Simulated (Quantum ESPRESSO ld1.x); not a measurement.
The lutetium ion Lu+, 70 electrons, occupied as [Xe] 4f14 6s2.

All-electron calculation, Dirac Kohn-Sham, BLYP, spin-unpolarised, spherical densities, point nucleus. Program: ld1.x of Quantum ESPRESSO 7.5.

Energy parts (eV):
| part | energy |
|---|---|
| total | -396791 |
| kinetic | 442433 |
| electron-nucleus | -986241 |
| Hartree | 155256 |
| exchange-correlation | -8240 |

Orbitals (lengths in bohr, moments of r in powers of bohr; <r^-3> diverges for s and p1/2; r(max) is where P^2 peaks):
| orbital | occ. | eigenvalue (eV) | <r^-3> | r(max) | <r^4> | <1/r> |
|---|---|---|---|---|---|---|
| 1s1/2 | 2 | -63179.9 | - | 0.01213 | 7.068e-07 | 82.25 |
| 2s1/2 | 2 | -10755.2 | - | 0.06948 | 0.0001075 | 19.89 |
| 2p1/2 | 2 | -10265.3 | - | 0.05192 | 0.00006531 | 19.86 |
| 2p3/2 | 4 | -9147.33 | 14150 | 0.05844 | 0.00009201 | 16.96 |
| 3s1/2 | 2 | -2443.66 | - | 0.1960 | 0.004024 | 7.294 |
| 3p1/2 | 2 | -2227.14 | - | 0.1838 | 0.003580 | 7.208 |
| 3p3/2 | 4 | -1988.70 | 3144 | 0.1973 | 0.004618 | 6.463 |
| 3d3/2 | 4 | -1621.45 | 539.8 | 0.1551 | 0.003187 | 6.353 |
| 3d5/2 | 6 | -1569.39 | 465.6 | 0.1589 | 0.003445 | 6.174 |
| 4s1/2 | 2 | -493.143 | - | 0.4465 | 0.09706 | 3.055 |
| 4p1/2 | 2 | -405.032 | - | 0.4474 | 0.1077 | 2.944 |
| 4p3/2 | 4 | -350.744 | 715.7 | 0.4761 | 0.1397 | 2.684 |
| 4d3/2 | 4 | -205.979 | 106.1 | 0.4757 | 0.1890 | 2.462 |
| 4d5/2 | 6 | -196.072 | 89.68 | 0.4850 | 0.2057 | 2.399 |
| 5s1/2 | 2 | -69.6090 | - | 1.043 | 3.550 | 1.145 |
| 5p1/2 | 2 | -45.1890 | - | 1.132 | 5.981 | 1.010 |
| 5p3/2 | 4 | -38.2201 | 89.75 | 1.221 | 8.354 | 0.9185 |
| 4f5/2 | 6 | -19.0406 | 14.31 | 0.4657 | 1.348 | 1.846 |
| 4f7/2 | 8 | -17.5160 | 13.60 | 0.4711 | 1.526 | 1.814 |
| 6s1/2 | 2 | -10.9792 | - | 2.845 | 216.1 | 0.3877 |

The highest occupied level is 6s1/2 at -10.979 eV. Summed over all electrons, <r^2> = 56.48 bohr^2, which gives a Langevin (diamagnetic) susceptibility term of -44.7 x 10^-6 cm^3/mol. For comparison, the ionisation energy in NIST's Atomic Spectra Database is 14.13 eV (semi-empirical). In exact Kohn-Sham theory the highest level is minus the ionisation energy, but local and semilocal functionals leave it too shallow, through self-interaction and a potential that decays too fast; potentials with the right tail come closer.

Timing: the calculation behind this needed 0.89 s (wall time) on one thread (processor not recorded).
